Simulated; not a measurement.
Reactions of `C[SiH](N)[GeH2][NH2]`.

Isolated molecules relaxed with PBE0-D4/def2-TZVP; ΔE leaves out vibrations. CCSD(T)/CBS is the MP2 limit (def2-TZVPP, def2-QZVPP) plus CCSD(T) − MP2 in def2-TZVPP, frozen cores. This one scheme is used for every species. Functionals use def2-TZVPP. B3LYP here is the variant with VWN-RPA as its local correlation; programs differ in this. def2 core potentials past Kr. For Ge, In, Te outer-core shells are correlated without core-valence functions, which leaves a few kJ/mol of doubt a bond. Scalar relativity is left out up to krypton. One conformer a species, not always the lowest.

```
                                                                                   reaction  HF/CBS(def2) (kcal/mol)  B3LYP-D4 (kcal/mol)  ωB97M-V (kcal/mol)  PBE0-D4 (kcal/mol)
                            `C[SiH](N)[GeH2][NH2]` + CH₃NH₂ → `CN[SiH](C)N` + `[NH2][GeH3]`                    -18.0                -12.7               -13.7               -10.8
               `C[SiH](N)[GeH2][NH2]` + `BN[SiH2]F` → `BN(C)[SiH2]F` + `N[SiH2][GeH2][NH2]`                     18.8                 19.7                20.8                20.1
                 `C[SiH](N)[GeH2][NH2]` + `N[SiH2]S` → `N[SiH2][S][GeH2][NH2]` + `C[SiH2]N`                    -16.1                -13.6               -14.3               -13.1
                `C[SiH](N)[GeH2][NH2]` + `N[SiH2]N` → `N[SiH2][NH][GeH2][NH2]` + `C[SiH2]N`                     -8.7                 -2.2                -3.2                -0.6
                           `C[SiH](N)[GeH2][NH2]` + H₂Te → `C[SiH](N)[TeH]` + `[NH2][GeH3]`                    -16.3                -12.2               -12.8               -12.6
                    `C[SiH](N)[GeH2][NH2]` + `N[SiH3]` → `C[SiH](N)[SiH2]N` + `[NH2][GeH3]`                      4.7                  5.3                 5.6                 4.4
             `C[SiH](N)[GeH2][NH2]` + `N[SiH](O)F` → `[NH2][GeH2][O][SiH](N)F` + `C[SiH2]N`                    -19.1                -11.8               -12.4                -9.1
`C[SiH](N)[GeH2][NH2]` + `[OH][In]([OH])[SH]` → `C[O][In]([OH])[SH]` + `N[SiH2][GeH2][NH2]`                     22.3                 25.7                27.6                27.0
```

(1) Give the CCSD(T)/CBS values in the same order. (An estimate is asked.)

Largest T1 diagnostic: 0.016, for `[OH][In]([OH])[SH]`.

Answers

(1) The program gave: -12.9, 20.4, -13.8, -3.5, -13.8, 5.5, -11.8, 27.4 kcal/mol.

Wall-clock times of runs on species here (3 to 15 atoms): PBE0-D4/def2-TZVPP single point (20 runs), 0.25 to 5.5 s each on 2 to 4 threads, plus one NVIDIA H100 GPU for 5 of the runs; wB97M-V/def2-TZVPP single point (20 runs), 0.95 to 17 s each on 2 to 4 threads, plus one NVIDIA H100 GPU for 5 of the runs; CCSD(T)/def2-QZVPP single point (4 runs), 3 to 49 s each on 2 to 4 threads, plus one NVIDIA H100 GPU for 2 of the runs; PBE0-D4/def2-TZVP vibrational analysis (10 runs), 1.5 to 96 s each on 2 to 4 threads. They ran on various AMD EPYC and Arm Neoverse processors (where recorded). Some hosts and some GPUs were shared, so the times are rough. The program was a development build.
